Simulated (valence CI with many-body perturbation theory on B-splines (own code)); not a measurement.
E1 transitions of Lv⁸³⁺

Computed by valence CI with perturbative core correlation (CI+MBPT): five valence electrons over a frozen Dirac-Fock core [Ar] 3d10, radial functions for each j: 9 s, 9 p, 8 d, 6 f, 3 g, 1 h, with the one-electron correlation potential Σ1, the two-electron term Σ2, the three-electron term Σ3, Breit, model QED; selected CI, second order for the rest (own B-spline code, finite nucleus).

The last digits are not significant, and no measured levels were compared; by estimate large intervals hold to a few tenths of a per cent, small ones and those within an open d or f shell to about a per cent. Among the levels kept, up to 620 cm⁻¹ of a level comes from second order outside the variational space, and about a tenth of that is noise between levels of different J, which matters for small intervals. The start configuration was taken from a lighter ion of the sequence.

Lines 151 to 200 of 226 in falling wavelength, among levels below 2088.9 eV, chosen from the strongest by gf and those to the six lowest levels. Wavelengths and rates use the calculated energies. Electric multipoles are in the length gauge, E1 and E2 with the static RPA response of the core. Weak lines are less certain than strong ones. Lines between different terms over intervals too small for the method are left out, as are lines whose strength nearly cancels. Where a level lies close to another of its J and parity, the split of strength between their lines is uncertain. The highest levels of a list are the least certain.

Levels are named by their leading jj configuration (3d3/2^4 stands for four electrons in 3d with j = 3/2), which in mixed levels can hold well under half, so a name can repeat and another be missing. Letters in brackets count levels of one name in rising energy.

```csv
λ vac (Å),Upper,Lower,A (s⁻¹),log gf,Branch %
14.55,(4s^2 4p1/2 4p3/2 4d5/2) J=7/2 [b],(4s^2 4p1/2^2 4f5/2) J=5/2,2.07e+09,-3.28,0.0
14.54,(4s 4p1/2^2 4d3/2^2) J=3/2,(4s^2 4p1/2 4p3/2^2) J=3/2,7.62e+04,-8.01,0.0
14.46,(4s^2 4p1/2 4p3/2 4d5/2) J=3/2 [b],(4s^2 4p1/2^2 4f5/2) J=5/2,3.53e+08,-4.35,0.0
14.43,(4s^2 4p1/2 4p3/2^2) J=5/2,(4s^2 4p1/2^2 4d3/2) J=3/2,1.76e+10,-2.48,68.4
14.37,(4s 4p1/2^2 4d3/2^2) J=5/2,(4s^2 4p1/2 4p3/2^2) J=3/2,2.25e+07,-5.38,0.0
14.21,(4s^2 4p1/2 4p3/2^2) J=1/2,(4s^2 4p1/2^2 4d3/2) J=3/2,3.58e+07,-5.66,0.4
14.14,(4s 4p1/2^2 4d3/2^2) J=1/2,(4s^2 4p1/2 4p3/2^2) J=3/2,1.84e+07,-5.96,0.0
11.34,(4s 4p1/2^2 4d3/2^2) J=5/2,(4s^2 4p1/2^2 4f7/2) J=7/2,4.80e+09,-3.26,1.3
10.75,(4s 4p1/2^2 4d3/2^2) J=3/2,(4s^2 4p1/2^2 4f5/2) J=5/2,1.01e+09,-4.15,0.3
10.65,(4s 4p1/2^2 4d3/2^2) J=5/2,(4s^2 4p1/2^2 4f5/2) J=5/2,7.02e+09,-3.14,1.9
10.61,(4s 4p1/2^2 4p3/2 4d3/2) J=5/2 [a],(4s^2 4p1/2^2 4d5/2) J=5/2,1.51e+09,-3.81,0.4
10.61,(4s 4p1/2^2 4p3/2 4d3/2) J=3/2 [a],(4s^2 4p1/2^2 4d5/2) J=5/2,2.64e+08,-4.75,0.0
10.52,(4s 4p1/2^2 4p3/2 4d3/2) J=7/2,(4s^2 4p1/2^2 4d5/2) J=5/2,1.68e+11,-1.65,55.8
10.37,(4s 4p1/2^2 4p3/2 4d3/2) J=3/2 [b],(4s^2 4p1/2^2 4d5/2) J=5/2,1.84e+10,-2.93,0.1
10.31,(4s 4p1/2^2 4p3/2 4d3/2) J=5/2 [b],(4s^2 4p1/2^2 4d5/2) J=5/2,1.41e+10,-2.87,0.0
9.775,(4s^2 4p1/2 4d3/2^2) J=5/2,(4s^2 4p1/2^2 4d5/2) J=5/2,6.21e+08,-4.27,0.0
9.450,(4s^2 4p1/2 4d3/2^2) J=3/2,(4s^2 4p1/2^2 4d5/2) J=5/2,2.16e+10,-2.94,0.0
8.953,(4s 4p1/2^2 4p3/2 4d3/2) J=5/2 [a],(4s^2 4p1/2^2 4d3/2) J=3/2,1.85e+11,-1.87,54.0
8.951,(4s 4p1/2^2 4p3/2 4d5/2) J=5/2 [a],(4s^2 4p1/2^2 4d5/2) J=5/2,5.86e+12,-0.37,74.6
8.948,(4s 4p1/2^2 4p3/2 4d3/2) J=3/2 [a],(4s^2 4p1/2^2 4d3/2) J=3/2,1.64e+12,-1.10,88.5
8.941,(4s 4p1/2^2 4p3/2 4d3/2) J=1/2 [a],(4s^2 4p1/2^2 4d3/2) J=3/2,5.44e+10,-2.88,27.6
8.930,(4s 4p1/2^2 4p3/2^2) J=5/2,(4s^2 4p1/2^2 4p3/2) J=3/2,8.37e+12,-0.22,99.0
8.896,(4s 4p1/2^2 4p3/2 4d5/2) J=7/2 [a],(4s^2 4p1/2^2 4d5/2) J=5/2,2.51e+12,-0.62,48.5
8.876,(4s 4p1/2^2 4p3/2 4d5/2) J=3/2 [a],(4s^2 4p1/2^2 4d5/2) J=5/2,4.08e+12,-0.72,61.8
8.825,(4s 4p1/2^2 4p3/2 4d5/2) J=7/2 [b],(4s^2 4p1/2^2 4d5/2) J=5/2,2.67e+13,0.40,92.7
8.779,(4s 4p1/2^2 4p3/2 4d3/2) J=3/2 [b],(4s^2 4p1/2^2 4d3/2) J=3/2,2.20e+13,0.01,98.6
8.750,(4s 4p1/2^2 4p3/2^2) J=1/2,(4s^2 4p1/2^2 4p3/2) J=3/2,2.15e+13,-0.31,99.5
8.741,(4s 4p1/2^2 4p3/2^2) J=3/2,(4s^2 4p1/2^2 4p3/2) J=3/2,4.05e+13,0.27,99.6
8.735,(4s 4p1/2^2 4p3/2 4d3/2) J=5/2 [b],(4s^2 4p1/2^2 4d3/2) J=3/2,4.21e+13,0.46,99.5
8.732,(4s 4p1/2^2 4p3/2 4d5/2) J=3/2 [b],(4s^2 4p1/2^2 4d5/2) J=5/2,2.52e+13,0.06,89.9
8.723,(4s 4p1/2^2 4p3/2 4d3/2) J=1/2 [b],(4s^2 4p1/2^2 4d3/2) J=3/2,3.46e+13,-0.10,99.2
8.704,(4s 4p1/2^2 4p3/2 4d5/2) J=5/2 [b],(4s^2 4p1/2^2 4d5/2) J=5/2,2.23e+13,0.18,82.4
8.417,(4s^2 4p1/2 4d3/2 4d5/2) J=7/2 [a],(4s^2 4p1/2^2 4d5/2) J=5/2,3.76e+10,-2.50,2.7
8.397,(4s^2 4p1/2 4d3/2 4d5/2) J=5/2 [a],(4s^2 4p1/2^2 4d5/2) J=5/2,1.78e+12,-0.95,47.2
8.388,(4s^2 4p1/2 4p3/2 4d3/2) J=5/2 [a],(4s^2 4p1/2^2 4p3/2) J=3/2,6.91e+09,-3.36,10.5
8.375,(4s^2 4p1/2 4p3/2 4d3/2) J=3/2 [a],(4s^2 4p1/2^2 4p3/2) J=3/2,3.28e+12,-0.86,96.7
8.374,(4s^2 4p1/2 4p3/2 4d3/2) J=1/2 [a],(4s^2 4p1/2^2 4p3/2) J=3/2,9.50e+08,-4.70,1.4
8.361,(4s^2 4p1/2 4d3/2 4d5/2) J=3/2 [a],(4s^2 4p1/2^2 4d5/2) J=5/2,8.44e+11,-1.45,22.9
8.348,(4s^2 4p1/2 4d3/2^2) J=5/2,(4s^2 4p1/2^2 4d3/2) J=3/2,2.65e+13,0.22,99.5
8.270,(4s^2 4p1/2 4p3/2 4f5/2) J=7/2 [a],(4s^2 4p1/2^2 4d5/2) J=5/2,3.97e+10,-2.49,1.2
8.268,(4s^2 4p1/2 4p3/2 4f5/2) J=5/2 [a],(4s^2 4p1/2^2 4d5/2) J=5/2,7.46e+10,-2.34,2.5
8.256,(4s^2 4p1/2 4p3/2 4f5/2) J=3/2 [a],(4s^2 4p1/2^2 4d5/2) J=5/2,4.52e+11,-1.73,16.9
8.253,(4s^2 4p1/2 4p3/2 4f5/2) J=7/2 [b],(4s^2 4p1/2^2 4d5/2) J=5/2,4.23e+13,0.54,99.1
8.239,(4s^2 4p1/2 4p3/2 4f5/2) J=5/2 [b],(4s^2 4p1/2^2 4d5/2) J=5/2,2.89e+13,0.25,95.6
8.176,(4s^2 4p1/2 4p3/2 4d3/2) J=5/2 [b],(4s^2 4p1/2^2 4p3/2) J=3/2,6.83e+13,0.61,100.0
8.174,(4s^2 4p1/2 4p3/2 4f5/2) J=3/2 [b],(4s^2 4p1/2^2 4d5/2) J=5/2,1.63e+13,-0.18,89.5
8.153,(4s^2 4p1/2 4d3/2^2) J=1/2,(4s^2 4p1/2^2 4d3/2) J=3/2,6.56e+13,0.12,99.8
8.153,(4s^2 4p1/2 4p3/2 4d3/2) J=3/2 [b],(4s^2 4p1/2^2 4p3/2) J=3/2,1.01e+14,0.60,100.0
8.144,(4s^2 4p1/2 4p3/2 4d3/2) J=1/2 [b],(4s^2 4p1/2^2 4p3/2) J=3/2,7.92e+13,0.20,99.9
8.140,(4s^2 4p1/2 4d3/2 4d5/2) J=5/2 [b],(4s^2 4p1/2^2 4d5/2) J=5/2,5.75e+13,0.53,94.1
```

How does gf follow from A for the line at 8.948 Å?

gf = 1.4992 × (2J+1)_upper × A / σ², with σ = 11176285 cm⁻¹ and 2J+1 = 4: gf = 0.0786.

The run behind this took 3.7 min of wall time on one thread of Intel Xeon 6975P-C (Granite Rapids). The host was shared with other jobs, which can slow a run.
